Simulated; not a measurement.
# Molecular dynamics of CH2BNO

Input:

```yaml
crystal:
  periodic: [false, false, false]
  atoms:
    - { symbol: B, position_ang: [-0.580573, 0.791236, -0.172335] }
    - { symbol: O, position_ang: [0.326204, 0.110868, 0.617608] }
    - { symbol: C, position_ang: [0.839493, -1.041405, 0.327347] }
    - { symbol: "N", position_ang: [1.333584, -2.071364, 0.122928] }
    - { symbol: H, position_ang: [-0.937474, 0.300389, -1.208647] }
    - { symbol: H, position_ang: [-0.939035, 1.846276, 0.2669] }
basis:
  gaussian: { orbitals: def2-SVP }
hamiltonian:
  xc: b3lyp
  dispersion: d4
md:
  timestep: 0.25
  n_steps: 250
  ensemble: nve
  temperature: 400.0
  initial_velocities: maxwell_boltzmann
  seed: 17449
scf:
  lower_state_search: "off"
```

Run as:

```bash
$ dft run input.yaml --threads 1 --pin off --max-ram 2048MiB --backend cpu --events-out ev --progress --plain --runs-dir out
```

It starts from a relaxed structure.

Output, in part (one step line in 5, the closing report, with atoms numbered from 0):

```
md step     0: t =     0.00 fs  T =   400.0 K  F+E_penalty+E_count = -5278.36735432 eV  E_kin = 0.206816 eV  conserved = -5278.16053832 eV  (15 SCF iters)
md step     5: t =     1.25 fs  T =   313.5 K  F+E_penalty+E_count = -5278.32242553 eV  E_kin = 0.162079 eV  conserved = -5278.16034619 eV  (14 SCF iters)
md step    10: t =     2.50 fs  T =   160.8 K  F+E_penalty+E_count = -5278.24326485 eV  E_kin = 0.083139 eV  conserved = -5278.16012602 eV  (14 SCF iters)
md step    15: t =     3.75 fs  T =    96.6 K  F+E_penalty+E_count = -5278.21001494 eV  E_kin = 0.049952 eV  conserved = -5278.16006262 eV  (14 SCF iters)
md step    20: t =     5.00 fs  T =   168.0 K  F+E_penalty+E_count = -5278.24703734 eV  E_kin = 0.086852 eV  conserved = -5278.16018494 eV  (14 SCF iters)
md step    25: t =     6.25 fs  T =   286.0 K  F+E_penalty+E_count = -5278.30829072 eV  E_kin = 0.147875 eV  conserved = -5278.16041615 eV  (14 SCF iters)
md step    30: t =     7.50 fs  T =   295.0 K  F+E_penalty+E_count = -5278.31303027 eV  E_kin = 0.152525 eV  conserved = -5278.16050531 eV  (20 SCF iters)
md step    35: t =     8.75 fs  T =   155.9 K  F+E_penalty+E_count = -5278.24084504 eV  E_kin = 0.080621 eV  conserved = -5278.16022436 eV  (15 SCF iters)
md step    40: t =    10.00 fs  T =    67.4 K  F+E_penalty+E_count = -5278.19482731 eV  E_kin = 0.034853 eV  conserved = -5278.15997398 eV  (13 SCF iters)
md step    45: t =    11.25 fs  T =   186.4 K  F+E_penalty+E_count = -5278.25660458 eV  E_kin = 0.096357 eV  conserved = -5278.16024741 eV  (15 SCF iters)
md step    50: t =    12.50 fs  T =   339.6 K  F+E_penalty+E_count = -5278.33613560 eV  E_kin = 0.175603 eV  conserved = -5278.16053267 eV  (20 SCF iters)
md step    55: t =    13.75 fs  T =   325.2 K  F+E_penalty+E_count = -5278.32856791 eV  E_kin = 0.168131 eV  conserved = -5278.16043702 eV  (20 SCF iters)
md step    60: t =    15.00 fs  T =   187.2 K  F+E_penalty+E_count = -5278.25697934 eV  E_kin = 0.096780 eV  conserved = -5278.16019897 eV  (15 SCF iters)
md step    65: t =    16.25 fs  T =    87.5 K  F+E_penalty+E_count = -5278.20532435 eV  E_kin = 0.045257 eV  conserved = -5278.16006718 eV  (14 SCF iters)
md step    70: t =    17.50 fs  T =   122.5 K  F+E_penalty+E_count = -5278.22345471 eV  E_kin = 0.063332 eV  conserved = -5278.16012242 eV  (14 SCF iters)
md step    75: t =    18.75 fs  T =   250.7 K  F+E_penalty+E_count = -5278.28998517 eV  E_kin = 0.129640 eV  conserved = -5278.16034505 eV  (15 SCF iters)
md step    80: t =    20.00 fs  T =   317.6 K  F+E_penalty+E_count = -5278.32474295 eV  E_kin = 0.164208 eV  conserved = -5278.16053520 eV  (20 SCF iters)
md step    85: t =    21.25 fs  T =   211.7 K  F+E_penalty+E_count = -5278.26982685 eV  E_kin = 0.109464 eV  conserved = -5278.16036312 eV  (20 SCF iters)
md step    90: t =    22.50 fs  T =    67.8 K  F+E_penalty+E_count = -5278.19506929 eV  E_kin = 0.035067 eV  conserved = -5278.16000244 eV  (14 SCF iters)
md step    95: t =    23.75 fs  T =   116.3 K  F+E_penalty+E_count = -5278.22027411 eV  E_kin = 0.060142 eV  conserved = -5278.16013243 eV  (14 SCF iters)
md step   100: t =    25.00 fs  T =   277.0 K  F+E_penalty+E_count = -5278.30370762 eV  E_kin = 0.143219 eV  conserved = -5278.16048823 eV  (21 SCF iters)
md step   105: t =    26.25 fs  T =   310.2 K  F+E_penalty+E_count = -5278.32085095 eV  E_kin = 0.160368 eV  conserved = -5278.16048328 eV  (20 SCF iters)
md step   110: t =    27.50 fs  T =   194.2 K  F+E_penalty+E_count = -5278.26067788 eV  E_kin = 0.100423 eV  conserved = -5278.16025513 eV  (14 SCF iters)
md step   115: t =    28.75 fs  T =    77.3 K  F+E_penalty+E_count = -5278.20007866 eV  E_kin = 0.039988 eV  conserved = -5278.16009111 eV  (14 SCF iters)
md step   120: t =    30.00 fs  T =    78.2 K  F+E_penalty+E_count = -5278.20054215 eV  E_kin = 0.040448 eV  conserved = -5278.16009385 eV  (14 SCF iters)
md step   125: t =    31.25 fs  T =   194.4 K  F+E_penalty+E_count = -5278.26076322 eV  E_kin = 0.100495 eV  conserved = -5278.16026793 eV  (15 SCF iters)
md step   130: t =    32.50 fs  T =   301.2 K  F+E_penalty+E_count = -5278.31620506 eV  E_kin = 0.155712 eV  conserved = -5278.16049278 eV  (14 SCF iters)
md step   135: t =    33.75 fs  T =   255.7 K  F+E_penalty+E_count = -5278.29265211 eV  E_kin = 0.132193 eV  conserved = -5278.16045884 eV  (19 SCF iters)
md step   140: t =    35.00 fs  T =   103.8 K  F+E_penalty+E_count = -5278.21376772 eV  E_kin = 0.053667 eV  conserved = -5278.16010088 eV  (14 SCF iters)
md step   145: t =    36.25 fs  T =    81.5 K  F+E_penalty+E_count = -5278.20217765 eV  E_kin = 0.042133 eV  conserved = -5278.16004419 eV  (14 SCF iters)
md step   150: t =    37.50 fs  T =   223.8 K  F+E_penalty+E_count = -5278.27610219 eV  E_kin = 0.115700 eV  conserved = -5278.16040208 eV  (15 SCF iters)
md step   155: t =    38.75 fs  T =   299.7 K  F+E_penalty+E_count = -5278.31549598 eV  E_kin = 0.154980 eV  conserved = -5278.16051592 eV  (20 SCF iters)
md step   160: t =    40.00 fs  T =   212.1 K  F+E_penalty+E_count = -5278.26997790 eV  E_kin = 0.109660 eV  conserved = -5278.16031777 eV  (14 SCF iters)
md step   165: t =    41.25 fs  T =    81.3 K  F+E_penalty+E_count = -5278.20216851 eV  E_kin = 0.042049 eV  conserved = -5278.16011994 eV  (14 SCF iters)
md step   170: t =    42.50 fs  T =    47.1 K  F+E_penalty+E_count = -5278.18443144 eV  E_kin = 0.024352 eV  conserved = -5278.16007909 eV  (14 SCF iters)
md step   175: t =    43.75 fs  T =   140.1 K  F+E_penalty+E_count = -5278.23263703 eV  E_kin = 0.072426 eV  conserved = -5278.16021081 eV  (14 SCF iters)
md step   180: t =    45.00 fs  T =   264.4 K  F+E_penalty+E_count = -5278.29716725 eV  E_kin = 0.136729 eV  conserved = -5278.16043809 eV  (15 SCF iters)
md step   185: t =    46.25 fs  T =   269.7 K  F+E_penalty+E_count = -5278.29992929 eV  E_kin = 0.139431 eV  conserved = -5278.16049863 eV  (19 SCF iters)
md step   190: t =    47.50 fs  T =   138.3 K  F+E_penalty+E_count = -5278.23170108 eV  E_kin = 0.071510 eV  conserved = -5278.16019092 eV  (15 SCF iters)
md step   195: t =    48.75 fs  T =    81.4 K  F+E_penalty+E_count = -5278.20209270 eV  E_kin = 0.042086 eV  conserved = -5278.16000686 eV  (14 SCF iters)
md step   200: t =    50.00 fs  T =   211.9 K  F+E_penalty+E_count = -5278.26991300 eV  E_kin = 0.109582 eV  conserved = -5278.16033089 eV  (15 SCF iters)
md step   205: t =    51.25 fs  T =   325.3 K  F+E_penalty+E_count = -5278.32872292 eV  E_kin = 0.168184 eV  conserved = -5278.16053914 eV  (21 SCF iters)
md step   210: t =    52.50 fs  T =   266.6 K  F+E_penalty+E_count = -5278.29821090 eV  E_kin = 0.137839 eV  conserved = -5278.16037230 eV  (14 SCF iters)
md step   215: t =    53.75 fs  T =   129.5 K  F+E_penalty+E_count = -5278.22711206 eV  E_kin = 0.066966 eV  conserved = -5278.16014565 eV  (14 SCF iters)
md step   220: t =    55.00 fs  T =    70.0 K  F+E_penalty+E_count = -5278.19628006 eV  E_kin = 0.036206 eV  conserved = -5278.16007440 eV  (14 SCF iters)
md step   225: t =    56.25 fs  T =   141.9 K  F+E_penalty+E_count = -5278.23354023 eV  E_kin = 0.073362 eV  conserved = -5278.16017816 eV  (14 SCF iters)
md step   230: t =    57.50 fs  T =   269.8 K  F+E_penalty+E_count = -5278.29991097 eV  E_kin = 0.139521 eV  conserved = -5278.16038956 eV  (15 SCF iters)
md step   235: t =    58.75 fs  T =   308.6 K  F+E_penalty+E_count = -5278.32006774 eV  E_kin = 0.159559 eV  conserved = -5278.16050834 eV  (21 SCF iters)
md step   240: t =    60.00 fs  T =   196.7 K  F+E_penalty+E_count = -5278.26197745 eV  E_kin = 0.101693 eV  conserved = -5278.16028436 eV  (15 SCF iters)
md step   245: t =    61.25 fs  T =    98.9 K  F+E_penalty+E_count = -5278.21111893 eV  E_kin = 0.051120 eV  conserved = -5278.15999887 eV  (14 SCF iters)
md step   250: t =    62.50 fs  T =   193.8 K  F+E_penalty+E_count = -5278.26040129 eV  E_kin = 0.100180 eV  conserved = -5278.16022112 eV  (14 SCF iters)
Total energy: -5278.26059786 eV, -193.9724992379 hartree
Atom 0 at    -0.577297     0.755246    -0.192782 Å, force     1.071869    -0.268009     1.270330 eV/Å
Atom 1 at     0.334601     0.122132     0.636438 Å, force    -0.022591     0.043544     0.106299 eV/Å
Atom 2 at     0.849865    -1.026913     0.354556 Å, force    -0.098091     0.037870    -0.139333 eV/Å
Atom 3 at     1.305212    -2.058912     0.093318 Å, force     0.211457    -0.304131     0.040734 eV/Å
Atom 4 at    -0.850703     0.244831    -1.169403 Å, force    -0.577306    -0.723077    -1.592092 eV/Å
Atom 5 at    -0.923542     1.763317     0.235305 Å, force    -0.585337     1.213801     0.314062 eV/Å
Dipole moment:    -0.351068     0.542109    -0.030845 e Å
```

All steps were run. The conserved energy stayed within 0.094 meV per atom of its start (net change 0.053 meV per atom), so the integration is sound. Over the second half the temperature averaged 0.47 of the 400 K drawn at the start: a run that starts near a minimum puts about half its kinetic energy into the potential. A run of 0.062 ps of so small a system gives no equilibrium averages.

The same pairs are bonded in the first frame and the last. Pairs count as bonded within 1.25 times the sum of covalent radii (0.12 Å more for H–H).

Last frame:

```xyz
6
Properties=species:S:1:pos:R:3
B -0.577 0.755 -0.193
O 0.335 0.122 0.636
C 0.850 -1.027 0.355
N 1.305 -2.059 0.093
H -0.851 0.245 -1.169
H -0.923 1.763 0.235
```

Run time: 4.8 min on 1 thread of Arm Neoverse V1, with other jobs on the host, peak memory 0.11 GiB.
